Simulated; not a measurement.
Coulomb parameter of the 6d shell of the hassium ion Hs2+ in the model configuration [Rn] 5f14 6d4 7s1 7p1, as a second difference U = [E(n + 0.5) + E(n - 0.5) - 2 E(n)] / (0.5)^2 with all orbitals relaxed. "Bare": the charge of the atom changes with n. "Screened": the 7p shell takes up the change at fixed total charge, which measures U(6d,6d) + U(7p,7p) - 2 U(6d,7p). All-electron calculation, scalar-relativistic Kohn-Sham, PBE, spin-unpolarised, spherical densities, point nucleus. Program: a radial shooting solver on a logarithmic mesh with Libxc functionals.

case,configuration,E - E(n) (eV)
start,[Rn] 5f14 6d4 7s1 7p1,0.000
bare +0.5,[Rn] 5f14 6d4.5 7s1 7p1,-11.657
bare -0.5,[Rn] 5f14 6d3.5 7s1 7p1,14.320
screened +0.5,[Rn] 5f14 6d4.5 7s1 7p0.5,-5.085
screened -0.5,[Rn] 5f14 6d3.5 7s1 7p1.5,5.471

U(bare) = 10.652 eV, U(screened by 7p) = 1.542 eV, against the Slater integral F0(6d,6d) = 13.379 eV with frozen orbitals.

Timing: 5 timed runs behind this took 0.23 to 0.24 s of wall time each (median 0.23 s), on one thread (processor not recorded).
